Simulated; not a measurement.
Start from `C[CH](C)[GaH2]` and change one atom or group to get `CC(C)[O][AlH2]`.

PBE0-D4/def2-TZVP geometries, multiplicity 1. Each molecule was computed in one conformer, which needn't be the lowest.

Scalar relativity is left out up to krypton.

```tsv
property	`C[CH](C)[GaH2]`
HOMO–LUMO gap (PBE0/def2-TZVPP) / eV	5.73
HOMO–LUMO gap (ωB97M-V/def2-TZVPP) / eV	9.55
HOMO energy (ωB97M-V/def2-TZVPP) / eV	-9.35
HOMO energy (B3LYP/def2-TZVPP) / eV	-7.00
LUMO energy (PBE/def2-TZVPP) / eV	-2.27
size of the dipole moment (PBE/def2-TZVPP) / D	0.82
```

Give the same properties after the change, and the shifts. (Estimate.)

Computed: 
```csv
property,`CC(C)[O][AlH2]`,shift
HOMO–LUMO gap (PBE0/def2-TZVPP) / eV,6.93,1.20
HOMO–LUMO gap (ωB97M-V/def2-TZVPP) / eV,10.79,1.24
HOMO energy (ωB97M-V/def2-TZVPP) / eV,-10.12,-0.77
HOMO energy (B3LYP/def2-TZVPP) / eV,-7.62,-0.62
LUMO energy (PBE/def2-TZVPP) / eV,-1.66,0.61
size of the dipole moment (PBE/def2-TZVPP) / D,1.21,0.39
```

With PBE0 the HOMO falls by 0.64 eV and the LUMO rises by 0.55 eV, so the gap widens by about 1.19 eV. PBE moves the HOMO by -0.40 eV and ωB97M-V by -0.77 eV. The zero-point energy changes by 16.4 kJ/mol with +3 modes. Dipoles are sizes alone; their direction can turn.

B3LYP here is the variant with VWN-RPA as its local correlation; programs differ in this.

Positive LUMOs are unbound, so they and the gaps depend on the basis.

Wall times of runs on species here (13 to 14 atoms): PBE0-D4/def2-TZVPP single point (2 runs), 3 to 3.9 s each; B97M-V/def2-TZVPP single point (2 runs), 9 to 14 s each; PBE0-D4/def2-TZVP relaxation (2 runs), 75 s to 1.8 min each; PBE0-D4/def2-TZVP vibrational analysis (2 runs), 2.5 to 4.1 min each. They ran on 4 threads of Arm Neoverse V1 or Arm Neoverse V2. The hosts were shared, so the times are rough. The program was a development build.
